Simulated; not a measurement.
Relaxations of different proposals for one formula. PbCl2. Multiplicity 1 throughout.

Level of theory: PBE/def2-TZVP with def2 ECPs, restricted.

```
      start                                                                                                  first stationary point         final structure  point group  ΔE (kcal/mol)
-  --------  ----------------------------------------------------------------------------------------------------------------------  ----------------------  -----------  -------------
A   bent 90                                                                                                                 minimum  same bonds, bent, 100°          C2v            0.0
B    linear  saddle of order 2 (D∞h; linear; against the end: Cl–Pb 2.60 against 2.48 Å; sorted bond angles differing by up to 80°)  same bonds, bent, 100°          C2v            0.0
C  bent 120                                                                                                                 minimum  same bonds, bent, 100°          C2v            0.0
D  bent 150                                                                                                                 minimum  same bonds, bent, 100°          C2v            0.0
```

A symmetric start tends to keep its symmetry and may stop on a saddle point; such points were followed down their imaginary modes. ΔE is the electronic energy of the final structure above the lowest one found. Bonds are judged by distance (1.2 times the sum of covalent radii, 1.32 for bridging hydrogen, 1.5 where pieces are held stiffly; atoms across a flat four-ring of two O, N, S or halogen bridges, and doubly bridged s-block atoms, are not joined). A few starts can't show that the lowest structure is among them.
Spin–orbit coupling is left out, which matters for heavy atoms.
